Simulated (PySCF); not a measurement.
H₈O₂Si₂Sn (SMILES [OH][Sn]([OH])([SiH3])[SiH3]), singlet, at a GFN2-xTB geometry (such geometries of metal compounds can be far from the true shape) (core potentials on Sn).

The PySCF input:
```python
from pyscf import gto, scf, dft

mol = gto.Mole()
mol.atom = '''
    O    -0.141836   -0.932101    1.797989
    Sn   -0.001635   -0.038326   -0.008336
    O    -0.037218   -1.759024   -1.123889
    Si    2.505333    0.632521   -0.005398
    Si   -2.409783    0.896736   -0.256158
    H    -0.190322   -1.882765    1.746697
    H     0.015186   -1.683908   -2.071902
    H     3.350184   -0.527656    0.270215
    H     2.711838    1.672933    1.001161
    H     2.852578    1.186153   -1.320055
    H    -2.560627    1.477142   -1.596227
    H    -2.604933    1.958738    0.729908
    H    -3.397423   -0.164936   -0.074036
'''
mol.basis = 'def2-svpd'
mol.ecp = {'Sn': 'def2-svpd'}
mol.charge = 0
mol.spin = 0
mol.verbose = 4
mol.max_memory = 1800
mol.build()

mf = dft.RKS(mol)
mf.xc = 'pbe0'
mf = mf.density_fit(auxbasis='def2-universal-jkfit')
mf.kernel()
```

Problem. What does this run give for the HOMO energy, number of basis functions, total energy, dipole moment, Mulliken (on the basis functions themselves) charges in atom order?

Solution. 
The HOMO energy is -7.26 eV and the number of basis functions is 190. The total energy is -947.8748 Eh and the dipole moment is 3.07 D. The Mulliken (on the basis functions themselves) charges in atom order is O1 -0.82, Sn2 1.64, O3 -0.79, Si4 -0.74, Si5 -0.74, H6 0.18, H7 0.12, H8 0.20, H9 0.19, H10 0.19, H11 0.19, H12 0.19, H13 0.20.

Problem. Roughly what does it cost on one core?

Solution. about 40 core-seconds (a rough figure).
